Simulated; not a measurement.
Fractional charge and spin in the 6p shell of actinium: the spin-up occupation runs from 2 to 3 and the spin-down occupation from 2 to 3; the fullest corner is Ac3+, [Hg] 6p(up 3, down 3). All-electron calculation, scalar-relativistic Kohn-Sham, BLYP, spin-polarised, spherical densities, finite nucleus; Fermi nuclear charge, rms radius of each element as measured or else 0.836 A^(1/3) + 0.57 fm. Program: a radial shooting solver on a logarithmic mesh with Libxc functionals. Energy (eV) above the fullest corner. The planes named below are the two flat planes that join the four corners, with an edge along up + down = one added electron.

\begin{tabular}{lrrr}
down \ up & 2 & 2.5 & 3 \\ \hline
2 & 104.705 & 74.134 & 46.407 \\
2.5 & 74.134 & 46.599 & 21.845 \\
3 & 46.407 & 21.845 & 0.000 \\
\end{tabular}

Corners above the fullest one (they belong to Ac4+ and the next ion): (up 3, down 2) 46.407 eV, (up 2, down 3) 46.407 eV, (up 2, down 2) 104.70 eV. With half an added electron in each spin the energy lies 0.192 eV from the planes, and with half an added electron in spin up alone -1.422 eV. The planes are only a guide here: the flat-plane condition holds for ground states with one frontier orbital, while this shell is degenerate and averaged over m.

Run times: 6 timed runs behind this took 0.32 to 0.33 s of wall time each (median 0.32 s), on one thread (processor not recorded).
